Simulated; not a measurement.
Species: the indium ion In2+. Configuration: [Kr] 4d10 5s1 (the NIST ground configuration).

All-electron calculation, scalar-relativistic Kohn-Sham, MS2 meta-GGA, spin-polarised, spherical densities, finite nucleus; open shells are filled with parallel spins first (spin-orbit coupling, left out, can overturn this in heavy ions); meta-GGA in the generalised Kohn-Sham scheme; Fermi nuclear charge, rms radius 4.6156 fm. Program: a radial shooting solver on a logarithmic mesh with Libxc functionals.

Energy parts (hartree):
part                        energy
total                  -5880.52027
kinetic                 6129.33854
electron-nucleus      -14187.87464
Hartree                 2336.88770
exchange-correlation    -158.87186

Orbitals (lengths in bohr, moments of r in powers of bohr):
orbital  occ.  eigenvalue (hartree)      <r>     <r^2>      <r^4>   <1/r>
1s up       1             -1021.707  0.02970  0.001194  3.715e-06   51.87
1s down     1             -1021.706  0.02970  0.001194  3.715e-06   51.87
2s up       1             -153.7899   0.1284   0.01943  0.0006494   11.83
2s down     1             -153.7889   0.1284   0.01943  0.0006494   11.83
2p up       3             -137.9212   0.1122   0.01536  0.0004683   11.38
2p down     3             -137.9201   0.1122   0.01536  0.0004683   11.38
3s up       1             -29.89730   0.3476    0.1381    0.02915   4.192
3s down     1             -29.89627   0.3476    0.1381    0.02915   4.192
3p up       3             -24.66090   0.3467    0.1395    0.03115   3.985
3p down     3             -24.65976   0.3467    0.1394    0.03114   3.985
3d up       5             -16.59912   0.3245    0.1251    0.02904   3.751
3d down     5             -16.59807   0.3245    0.1251    0.02904   3.751
4s up       1              -5.14705   0.8494    0.8156     0.9906   1.621
4s down     1              -5.14954   0.8498    0.8160     0.9899   1.620
4p up       3              -3.58841   0.9220    0.9712      1.469   1.469
4p down     3              -3.58985   0.9213    0.9689      1.456   1.470
4d up       5              -1.35104    1.169     1.629      4.957   1.143
4d down     5              -1.34170    1.157     1.592      4.688   1.152
5s up       1              -0.88086    2.349     6.202      57.61  0.5414
5s down     0              -0.82921    2.350     6.213      58.10  0.5425

The highest occupied level is 5s up at -23.970 eV. Summed over all electrons, <r^2> = 32.26 bohr^2, which gives a Langevin (diamagnetic) susceptibility term of -25.5 x 10^-6 cm^3/mol. Spin moment in Bohr magnetons: 1.

Run time: the run behind this took 0.22 s on one thread (processor not recorded).
